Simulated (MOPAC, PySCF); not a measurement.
C₃H₈S, SMILES `CC(S)C` (C–C–S–H torsion 56°), neutral singlet in the gas phase. 

Cartesian coordinates (Å):
```xyz
12

C      0.2926     1.2372     0.0282
C      0.1467    -0.2036    -0.4411
C     -1.1596    -0.8328     0.0310
S      1.5156    -1.2717     0.1765
H     -0.5346     1.8422    -0.3539
H      0.2842     1.2896     1.1180
H      1.2245     1.6807    -0.3251
H      0.1837    -0.2402    -1.5311
H     -2.0062    -0.2550    -0.3450
H     -1.2616    -1.8585    -0.3250
H     -1.2132    -0.8415     1.1217
H      2.5279    -0.5464    -0.3268
```
Charge 0, multiplicity 1.

All levels are single points at this geometry (B3LYP-D3(BJ)/def2-TZVP); Pople sets use spherical d functions. Orbital energies aren't observables, and empty levels follow the basis.

B3LYP-D3(BJ)/def2-TZVP in PySCF gives HOMO (eV) = -6.49.

Problem. Estimate the HOMO (eV) from each of these levels: B3LYP/3-21G in PySCF; M06-2X/6-31G* in PySCF; PBE/6-31G* in PySCF; HF/STO-3G in PySCF; PM7 in MOPAC.

Solution. 
```json
[
 {"level": "B3LYP/3-21G in PySCF", "HOMO (eV)": "-6.36"},
 {"level": "M06-2X/6-31G* in PySCF", "HOMO (eV)": "-7.82"},
 {"level": "PBE/6-31G* in PySCF", "HOMO (eV)": "-5.31"},
 {"level": "HF/STO-3G in PySCF", "HOMO (eV)": "-6.92"},
 {"level": "PM7 in MOPAC", "HOMO (eV)": "-8.85"}
]
```
